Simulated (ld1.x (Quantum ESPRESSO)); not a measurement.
# Th TM semilocal: all-electron and pseudo phase curves

* Element: thorium
* Generator: ld1.x (Quantum ESPRESSO) 7.5
* Type: norm-conserving Troullier–Martins (semilocal form)
* Functional: PBE
* Relativity: scalar-relativistic
* Frozen core: [Rn]
* Valence charge: 4
* Reference configuration: 5f0 6d2 7s1.5 7p0 (charge +0.5)
* Partial waves: 7s (bound): rc 2.80 bohr; 7p (bound, empty): rc 4.20 bohr; 6d (bound): rc 4.05 bohr; 5f (bound, empty): rc 1.85 bohr
* Local potential: the f channel
* Core correction: a·sin(br)/r model core inside 1.95 bohr

The phase is arctan(r·u′/u) with u = r·R(r), unwrapped; energies in Ry, scanned from -3 to 5 Ry. A pole is an energy at which the radial function vanishes at the test radius. The pseudo phase is shifted by a multiple of π to meet the all-electron one at the reference energy, and phase errors are pseudo minus all-electron; the curves can meet again beyond the range given. Levels narrower than the energy grid can be missing from the lists of poles.

Task: For each channel, where are the poles, and over which energies does the pseudopotential scatter like the atom?

Result:

```json
{"channel": "s", "radius (bohr)": "4.57", "reference energy (Ry)": "-0.50", "poles, all-electron": "-0.06, 2.89", "poles, pseudo": "-0.09, 0.68, 3.56", "unbroken range about the reference energy with phases within 0.05 rad": "below 0.1", "phase error 1 Ry above the reference energy (rad)": "-2.668"}
{"channel": "p", "radius (bohr)": "4.57", "reference energy (Ry)": "-0.24", "poles, all-electron": "-1.92, 0.68, 3.92", "poles, pseudo": "0.56, 2.45", "unbroken range about the reference energy with phases within 0.05 rad": "-1.9 to 0.7", "phase error 1 Ry above the reference energy (rad)": "-0.052"}
{"channel": "d", "radius (bohr)": "4.57", "reference energy (Ry)": "-0.42", "poles, all-electron": "-0.27, 1.94", "poles, pseudo": "-0.27, 1.87", "unbroken range about the reference energy with phases within 0.05 rad": "below 0.6", "phase error 1 Ry above the reference energy (rad)": "-0.035"}
{"channel": "f", "radius (bohr)": "4.57", "reference energy (Ry)": "-0.49", "poles, all-electron": "-0.47, 1.30, 3.97", "poles, pseudo": "-0.47, 1.32, 4.07", "unbroken range about the reference energy with phases within 0.05 rad": "below 2.2", "phase error 1 Ry above the reference energy (rad)": "+0.017"}
```

Phases in the p channel:

```csv
E (Ry),all-electron,pseudo
-3.00,1.431,-1.709
-2.76,1.423,-1.716
-2.52,1.413,-1.725
-2.28,1.400,-1.735
-2.04,1.369,-1.747
-1.80,-1.739,-1.762
-1.56,-1.772,-1.782
-1.32,-1.802,-1.810
-1.08,-1.843,-1.851
-0.84,-1.911,-1.918
-0.60,-2.049,-2.055
-0.36,-2.469,-2.472
-0.12,-3.804,-3.810
0.12,-4.422,-4.438
0.36,-4.602,-4.626
0.60,-4.691,-4.727
0.84,-4.750,-4.814
1.08,-4.802,-4.940
1.32,-4.860,-5.368
1.56,-4.944,-7.257
1.80,-5.112,-7.657
2.04,-5.694,-7.766
2.28,-7.103,-7.824
2.52,-7.536,-7.866
2.76,-7.673,-7.905
3.00,-7.740,-7.949
3.24,-7.782,-8.015
3.48,-7.812,-8.155
3.72,-7.836,-8.807
3.96,-7.857,-10.487
4.20,-7.876,-10.784
4.44,-7.896,-10.876
4.68,-7.917,-10.924
4.92,-7.943,-10.956
```

The run behind this took 2.6 s (wall time) on one thread (processor not recorded).
